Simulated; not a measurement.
`[CH2]N(C)BF`, charge 0, multiplicity 2.

**Question.** Give a relaxed structure at PBE0-D4/def2-TZVP. (Best estimate.)

**Answer.** The calculation gave: 
Z-matrix (Å, degrees):
```
C
N 1 1.453
H 1 1.093 2 110.3
H 1 1.088 2 109.9 3 120.1
H 1 1.093 2 110.3 3 -119.8
B 2 1.409 1 121.7 3 -120.0
C 2 1.375 1 116.2 3 60.0
F 6 1.337 2 119.5 1 0.1
H 6 1.194 2 121.0 1 180.0
H 7 1.078 2 118.7 1 -180.0
H 7 1.079 2 119.1 1 0.1
```
Point group Cs.
This is one stationary point; other conformers may exist.

Wall times of runs on this molecule (11 atoms): PBE0-D4/def2-TZVP relaxation, 28 s; PBE0-D4/def2-TZVP vibrational analysis, 2.6 min. They ran on 4 threads (processor not recorded). The program was a development build.
